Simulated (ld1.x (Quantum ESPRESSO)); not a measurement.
# Building the TM potential for cadmium (Cd) (PW91, scalar-relativistic).

* Element: cadmium (Cd)
* Generator: ld1.x (Quantum ESPRESSO) 7.5
* Type: norm-conserving Troullier–Martins (Kleinman–Bylander form)
* Functional: PW91
* Relativity: scalar-relativistic
* Frozen core: [Ar] 3d10
* Valence charge: 20
* Reference configuration: 4s2 4p6 4d10 5s1.5 5p0 (charge +0.5)
* Partial waves: 4p (bound): rc 1.40 bohr; 4d (bound): rc 1.30 bohr; 4f channel at 0.05 Ry: rc 1.10 bohr; 4s (bound): rc 1.15 bohr
* Local potential: the s channel
* Core correction: none

Occupied shells without a wave of their own: 5s. They enter only through the test configuration that unscreens the potential.

Q: Estimate the cutoffs (Ry, on a coarse ladder) from which the occupation-weighted sum of valence levels, in a spherical-Bessel basis at the reference potential, stays within 10 and 1 mRy of its value at 400 Ry.

A: 120 Ry and 200 Ry.

Q: Does the potential have ghost states?

A: No extra level below or beside the all-electron valence levels (p, d, f, s tested).

Q: Which valence shell sets the plane-wave cutoff?

A: 4s: its level needs 180 Ry to come within 1 mRy, against 120 Ry for 5s.

Q: Tests: 4s2 4p6 4d10 5s2 5p0; 4s2 4p6 4d10 5s1 5p0; 4s2 4p6 4d10 5s0 5p0; 4s1 4p6 4d10 5s2 5p0; 4s2 4p6 4d10 5s0 5p1; 4s2 4p6 4d10 5s0 5p2; 4s2 4p6 4d10 5s1 5p1. Which has the largest error in its energy relative to the reference configuration, and how large is it?

A: 4s2 4p6 4d10 5s0 5p0, with -948 meV (all-electron minus pseudo) on +22.81 eV.

The calculation behind this needed 8.3 s on one thread (processor not recorded).
